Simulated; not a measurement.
The gradient vanishes at this geometry of [NH4]+.

```xyz
5

N      0.0000     0.0000     0.0000
H      1.0488     0.0000     0.0000
H      0.0000     1.0488     0.0000
H     -1.0488     0.0000     0.0000
H      0.0000    -1.0488     0.0000
```
Charge +1, spin multiplicity 1.

Question: Is this stationary point a minimum or a saddle point for PBE-D3(BJ)/def2-TZVP, restricted? Give the evidence from the Hessian.

Answer: Saddle of order 2, 2695i, 766i cm⁻¹. Modes (cm⁻¹): 2695i, 766i, 390, 390, 1654, 2962, 3141, 3330, 3330. The lowest imaginary mode moves mainly H2, H3, H4, H5. Stepping along it and relaxing lowers the energy by 109.0 kcal/mol: the bonds are kept, in a shape that is tetrahedral (that point against this one: sorted bond angles differing by up to 71°), and the point group is then Td (minimum). The finite-difference Hessian keeps the D3 coordination weights fixed.
